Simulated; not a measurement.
Cm88+, 8 electrons, occupied as [He] 2s2 2p4.

Method: Dirac Kohn-Sham, BLYP, spin-unpolarised, spherical densities, finite nucleus; open shells fill j = l - 1/2 first; Fermi nuclear charge, rms radius 5.8153 fm; computed with a radial shooting solver on a logarithmic mesh with Libxc functionals.

Energy parts (eV):
part                       energy
total                  -490799.52
kinetic                 673136.30
electron-nucleus      -1181521.70
Hartree                  22176.41
exchange-correlation     -4590.53

Orbitals (lengths in bohr, moments of r in powers of bohr; r(90%) holds 90 % of the orbital's charge):
\begin{tabular}{lrrrr}
orbital & occ. & eigenvalue (eV) & r(90%) & small-component weight \\ \hline
1s1/2 & 2 & -138958.4 & 0.0238 & 1.41e-01 \\
2s1/2 & 2 & -34033.82 & 0.0821 & 3.47e-02 \\
2p1/2 & 2 & -33478.54 & 0.0705 & 3.47e-02 \\
2p3/2 & 2 & -28488.05 & 0.0838 & 2.93e-02 \\
\end{tabular}

The highest occupied level is 2p3/2 at -28488 eV. The electron density at the nucleus is 8.291e+06 e/bohr^3.

The calculation behind this took 0.05 s of wall time on one thread (processor not recorded).
